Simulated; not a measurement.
A set of 12 reactions (ligand exchange), with CCSD(T)/CBS values in kJ/mol:

```json
{"reaction": "`B[CH2][AlH2]` + `CCN[SiH2]Cl` → `BN(CC)[SiH2]Cl` + `[CH3][AlH2]`", "ΔE": "-96.2"}
{"reaction": "`[SiH3]O[CH2][ZnH]` + `C=C[SiH2]O` → `C=C[SiH2]O[SiH3]` + `O[CH2][ZnH]`", "ΔE": "-9.9"}
{"reaction": "`F[CH]([GeH3])Br` + `CCN` → `CC[NH][GeH3]` + `FCBr`", "ΔE": "-25.8"}
{"reaction": "`C=C=C(O)[SiH2]S` + `N[SiH3]` → `[SiH3]N[SiH2]S` + `C=C=CO`", "ΔE": "-60.8"}
{"reaction": "`[AlH2][Br]` + `O[SiH2]S` → `[AlH2][O][SiH2]S` + HBr", "ΔE": "5.4"}
{"reaction": "`O[SiH2][SiH](O)Cl` + `C[SiH](O)O` → `C[Si@@H](O)O[Si@H](O)Cl` + `O[SiH3]`", "ΔE": "-153.5"}
{"reaction": "`N=CC(O)=C[SiH3]` + `C[SiH](N)S` → `C[SiH](S)N[SiH3]` + `C=C(O)C=N`", "ΔE": "-81.0"}
{"reaction": "`CC#[C][GeH2][OH]` + H₂Te → `[OH][GeH2][TeH]` + `C#CC`", "ΔE": "-47.0"}
{"reaction": "`C[BH][GaH2]` + `[AsH3]` → `[GaH2][AsH2]` + `BC`", "ΔE": "-77.4"}
{"reaction": "`O[SiH2][SiH2]Br` + `C#CO` → `C#CO[SiH2]Br` + `O[SiH3]`", "ΔE": "-95.2"}
{"reaction": "`N[SiH2]S[SiH3]` + `O[SiH](F)F` → `F[SiH](F)O[SiH3]` + `N[SiH2]S`", "ΔE": "-39.3"}
{"reaction": "`[SiH3]O[CH2][ZnH]` + `BN` → `BN[SiH3]` + `O[CH2][ZnH]`", "ΔE": "58.0"}
```

Isolated molecules relaxed with PBE0-D4/def2-TZVP; ΔE leaves out vibrations. CBS: MP2 limit from def2 TZ/QZ plus the TZ coupled-cluster correction, frozen cores. This one scheme is used for every species. DFT in def2-TZVPP. B3LYP here is the variant with VWN-RPA as its local correlation; programs differ in this. Elements past krypton have def2 core potentials. For As, Br, Ga, Ge, Te outer-core shells are correlated without core-valence functions, which leaves a few kJ/mol of doubt a bond. Scalar relativity is left out up to krypton. Each species was taken in one conformer, which may not be the lowest.

Problem. Give the mean, mean absolute and largest difference (level minus CCSD(T)/CBS, kJ/mol) for: PBE-D4, r2SCAN-D4, B3LYP-D4, ωB97X-V, ωB97M-V, B2PLYP, PBE, B3LYP, HF/def2-TZVPP, MP2/def2-TZVPP, CCSD/def2-TZVPP, CCSD(T)/def2-TZVPP, MP2/def2-QZVPP, CCSD/CBS(def2). (Best estimate.)

Solution. The calculation gave: 
```
             level  mean  mean absolute  largest
            PBE-D4   8.2            9.9     27.7
         r2SCAN-D4   2.4            2.7      7.6
          B3LYP-D4  -0.7            2.3     -6.1
           ωB97X-V   1.3            1.6      4.5
           ωB97M-V   0.3            1.0     -3.4
            B2PLYP  -1.0            2.5     -5.7
               PBE   9.1           10.7     31.8
             B3LYP   0.6            2.5      8.7
     HF/def2-TZVPP  -7.5           10.7    -25.5
    MP2/def2-TZVPP  -2.0            4.7    -11.1
   CCSD/def2-TZVPP  -1.2            3.6     11.1
CCSD(T)/def2-TZVPP  -0.1            2.6     10.9
    MP2/def2-QZVPP  -2.3            3.6    -10.7
    CCSD/CBS(def2)  -1.1            1.4     -4.8
```

The largest T1 diagnostic in the set is 0.014, for `O[CH2][ZnH]` (customary mark 0.02).

CCSD(T)/CBS is a level of theory with its own doubt, and the functionals carry their triple-zeta basis error, so these figures describe this set and don't rank the functionals.

Wall-clock times of runs on species here (2 to 15 atoms): PBE-D4/def2-TZVPP single point (45 runs), 0.3 to 12 s each on 2 to 4 threads, plus one NVIDIA H100 GPU for 3 of the runs; B3LYP-D4/def2-TZVPP single point (45 runs), 0.35 to 11 s each on 2 to 4 threads, plus one NVIDIA H100 GPU for 3 of the runs; B97M-V/def2-TZVPP single point (35 runs), 0.9 to 19 s each on 2 to 4 threads; MP2/def2-QZVPP single point (32 runs), 3.7 to 41 s each on 2 to 4 threads, plus one NVIDIA H100 GPU for 4 of the runs; CCSD(T)/def2-TZVPP single point (43 runs), 0.75 s to 8.9 min each on 2 to 4 threads, plus one NVIDIA H100 GPU for 5 of the runs; PBE0-D4/def2-TZVP vibrational analysis (35 runs), 1.5 s to 4.1 min each on 2 to 4 threads, plus one NVIDIA H100 GPU for one of the runs. They ran on various AMD EPYC, Arm Neoverse and Intel Xeon processors (where recorded). Some hosts and some GPUs were shared, and the program was a development build.
